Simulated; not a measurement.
Tuning the range parameter of LC-ωPBE so that −HOMO meets the ionisation energy; basis def2-SVP. System: Ti(C5H4Me)Br3 (C6H7Br3Ti). Charge 0, multiplicity 1. Geometry: r2SCAN-D4/def2-SVP. The ionised state is a doublet.

Geometry of the singlet:

```csv
atom,x (Å),y (Å),z (Å)
Ti1,1.0624,0.9396,-0.3900
C2,-0.8525,-0.3488,0.0973
C3,-2.2075,0.1347,-0.3036
C4,0.0257,-1.1576,-0.6841
C5,1.2226,-1.3615,0.0459
C6,1.0915,-0.6940,1.2960
C7,-0.1848,-0.0808,1.3295
H8,-2.4565,1.0801,0.1995
H9,-2.9754,-0.6079,-0.0265
H10,-2.2686,0.2924,-1.3905
H11,-0.1774,-1.5148,-1.6933
H12,2.1079,-1.8923,-0.3047
H13,1.8593,-0.6250,2.0668
H14,-0.5780,0.5362,2.1369
Br15,0.2731,2.9751,0.5602
Br16,0.6318,1.2245,-2.7146
Br17,3.4263,1.1000,-0.2248
```

```tsv
ω (1/bohr)	HOMO (eV)	LUMO (eV)	vertical IE (eV)	HOMO + IE (eV)
0.1	-7.69	-2.36	8.67	0.98
0.15	-8.26	-1.90	8.82	0.56
0.2	-8.73	-1.60	9.00	0.27
0.3	-9.45	-1.26	9.34	-0.12
```

Q: Where does the tuning condition hold?

A: Near ω = 0.27 bohr⁻¹, by linear interpolation.

Run times: 8 timed runs behind this (inputs of 17 atoms) took 12 to 73 s of wall time each (median 39 s), on 2 threads of AMD EPYC 7R13. Launch command: `dft run in.yaml --threads 2 --pin off --events-out ev --progress --plain --max-ram 32768MiB --backend cpu`. The hosts were shared, and the program was a development build.
